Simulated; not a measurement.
Gas-phase electronic energies from the program, PBE0-D4/def2-TZVP geometries. CBS: MP2 limit from def2 TZ/QZ plus the TZ coupled-cluster correction, frozen cores. This one scheme is used for every species. DFT in def2-TZVPP. B3LYP here is the variant with VWN-RPA as its local correlation; programs differ in this. Triplets are unrestricted, without spin–orbit coupling. For Ga outer-core shells are correlated without core-valence functions, which leaves a few kJ/mol of doubt a bond. Scalar relativity is left out up to krypton. Each species was taken in one conformer, which may not be the lowest.

Consider the formal loss of a carbene: `CO[CH2][GaH][OH]` → `[CH2]` (triplet) + `C[O][GaH][OH]`.

`CO[CH2][GaH][OH]`:

```xyz
12

C    -0.356   -0.594    1.819
O    -0.947   -1.074    0.649
C    -0.129   -0.877   -0.481
Ga    0.030    1.019   -1.063
O     1.207    1.232   -2.401
H    -0.148    0.488    1.754
H    -1.052   -0.764    2.641
H     0.591   -1.109    2.036
H    -0.585   -1.433   -1.306
H     0.871   -1.310   -0.330
H    -0.750    2.294   -0.583
H     1.268    2.129   -2.735
```

`[CH2]` (triplet):

```xyz
3

C     0.181   -0.206   -0.034
H    -0.431   -0.043   -0.908
H     0.250    0.249    0.942
```

`C[O][GaH][OH]`:

```xyz
9

C     0.901    1.226   -0.049
O     0.181    0.471   -0.996
Ga   -0.793   -0.942   -0.562
O    -0.759   -1.291    1.189
H     1.967    1.211   -0.300
H     0.785    0.853    0.975
H     0.562    2.267   -0.075
H    -1.565   -1.743   -1.637
H    -1.279   -2.052    1.454
```

```tsv
level	ΔE (kJ/mol)	difference from CCSD(T)/CBS
PBE-D4	329.7	18.2
B3LYP-D4	309.1	-2.4
ωB97X-V	324.2	12.7
ωB97M-V	317.7	6.2
B2PLYP	299.6	-11.9
PBE	323.4	11.9
B3LYP	299.1	-12.4
HF/def2-TZVPP	155.4	-156.1
MP2/def2-TZVPP	304.4	-7.1
SCS-MP2/def2-TZVPP	305.7	-5.8
CCSD/def2-TZVPP	286.1	-25.4
CCSD(T)/def2-TZVPP	298.1	-13.4
HF/def2-QZVPP	154.1	-157.4
SCS-MP2/def2-QZVPP	313.8	2.3
HF/CBS(def2)	153.9	-157.6
CCSD/CBS(def2)	299.5	-12.0
CCSD(T)/CBS	311.5	0
```

Largest T1 diagnostic among the species: 0.015.

From PBE to PBE0 (25 % exact exchange), in def2-TZVPP and without D4, ΔE moves by −12.6 kJ/mol. The D4 term adds +10.0 kJ/mol with B3LYP and +5.4 kJ/mol with PBE0; it sums over pairs of atoms, weighted by their polarisabilities, and B3LYP, whose exchange is more repulsive, gets the larger term. In def2-TZVPP, CCSD(T) changes the Hartree–Fock value by +142.7 kJ/mol (the triples alone add +12.0 kJ/mol) and MP2 changes it by +149.0 kJ/mol.

CCSD(T)/CBS has its own doubt, a few kJ/mol and more with outer-core shells, so smaller differences from it don't rank the levels.

Wall times of runs on species here (3 to 12 atoms): PBE-D4/def2-TZVPP single point (3 runs), 0.5 to 2.8 s each on 2 to 4 threads; B3LYP-D4/def2-TZVPP single point (3 runs), 0.66 to 6 s each on 2 to 4 threads; CCSD(T)/def2-TZVPP single point (3 runs), 1 s to 5.6 min each on 2 to 4 threads, plus one NVIDIA H100 GPU for one of the runs; wB97M-V/def2-TZVPP single point (3 runs), 1.6 to 14 s each on 2 to 4 threads; MP2/def2-QZVPP single point, 31 s on 4 threads; PBE0-D4/def2-TZVP vibrational analysis (2 runs), 1.9 s to 2.4 min each on 2 threads, plus one NVIDIA H100 GPU for one of the runs. They ran on AMD EPYC 7R13 or Arm Neoverse V1. The hosts and some GPUs were shared with other jobs. The program was a development build.
